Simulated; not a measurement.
The structure below was handed to an optimiser as a first guess. Ge2Te2, start arrangement: tetrahedron, atoms in the order Ge-Te-Ge-Te.

```xyz
4

Ge     0.0000     0.0000     1.5945
Te     1.5154     0.0000    -0.5315
Ge    -0.7577     1.3123    -0.5315
Te    -0.7577    -1.3123    -0.5315
```
Charge 0, spin multiplicity 1.

Question: Where does a relaxation with PBE0-D3(BJ)/def2-TZVP with def2 ECPs, restricted as run take it?

Answer: After 5 energy evaluations the energy has fallen by 4.30 kcal/mol and the network of the start is kept, and the end is three-dimensional, 6 bonds (2 Ge with 3 neighbours, 2 Te with 3 neighbours). The end point (C2v): minimum.

Final geometry:
```xyz
4

Ge    -0.0365     0.0632     1.6201
Te     1.5778    -0.0270    -0.5742
Ge    -0.7758     1.3437    -0.4717
Te    -0.7655    -1.3799    -0.5742
```

Another start of this set ends 1.52 kcal/mol lower at this level (a puckered four-ring of alternating Ge and Te with four equal bonds; C2v). Spin–orbit coupling is left out, which matters for heavy atoms. The multiplicity was held at 1; other spin states were not compared, and one may lie lower. Bonds are judged by distance (1.2 times the sum of covalent radii, 1.32 for bridging hydrogen, 1.5 where pieces are held stiffly; atoms across a flat four-ring of two O, N, S or halogen bridges, and doubly bridged s-block atoms, are not joined).
